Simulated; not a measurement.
Q: Coherent X-ray form factor from a spherical all-electron density. Method: scalar-relativistic Kohn-Sham, BLYP, spin-polarised, spherical densities, finite nucleus; Fermi nuclear charge, rms radius of each element as measured or else 0.836 A^(1/3) + 0.57 fm; computed with a radial shooting solver on a logarithmic mesh with Libxc functionals.

sin(theta)/lambda (1/angstrom),f0 (electrons)
0.05,97.806
0.1,94.652
0.15,90.363
0.2,85.575
0.25,80.682
0.3,75.934
0.4,67.416
0.5,60.395
0.6,54.634
0.8,45.735
1,39.159
1.25,32.911
1.5,27.888
2,20.253

The species is in the configuration that NIST lists as its ground one. Which atom or ion scatters so?

A: The fermium ion Fm+, [Rn] 5f(up 6.5, down 5.5) 7s(up 0.5, down 0.5). Extrapolating in s^2 from the first two rows gives f0(0) = 98.9, near the electron count 99; among species with that count, the fall with angle is slower the higher Z, and the table is that of Z = 100; from so few rows the species is fixed only to a neighbour or two.

The run behind this took 0.34 s (wall time) on one thread (processor not recorded).
